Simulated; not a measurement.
MP2, SCS-MP2 and SOS-MP2 from spin components

System: C2H3, charge +1, singlet, geometry from GFN2-xTB (a state made from the parent by changing its charge). Level: MP2/def2-SVP. Sums are taken with unrounded values, so a last digit can differ.

The input:
Input:
```yaml
crystal:
  periodic: [false, false, false]
  atoms:
    - {symbol: C, position_ang: [0.67175105, -0.09177650, 0.01549365]}
    - {symbol: C, position_ang: [-0.55011152, 0.07515777, -0.01268809]}
    - {symbol: H, position_ang: [1.73358218, -0.23684682, 0.03998434]}
    - {symbol: H, position_ang: [-1.11487650, 1.01897035, -0.05483287]}
    - {symbol: H, position_ang: [-1.34854289, -0.68241113, -0.00198485]}
basis:
  gaussian:
    orbitals: def2-SVP
total_charge: 1
magnetization: {spin_polarized: false}
correlation: {method: mp2}
```

It gave an SCF energy of -77.019450 Eh, a same-spin correlation energy of -0.049610 Eh and an opposite-spin one of -0.182447 Eh.

**Question.** Work out the MP2, SCS-MP2 (6/5 and 1/3) and SOS-MP2 (1.3 and 0) correlation and total energies.

**Answer.** MP2: -0.182447 + (-0.049610) = -0.232057 Eh, total -77.251508 Eh, as the program printed. SCS-MP2: 1.2 × (-0.182447) + (-0.049610)/3 = -0.235473 Eh, total -77.254924 Eh. SOS-MP2: 1.3 × (-0.182447) = -0.237181 Eh, total -77.256632 Eh. Opposite spins carry 79 % of the MP2 correlation; same-spin pairs are already kept apart by exchange.
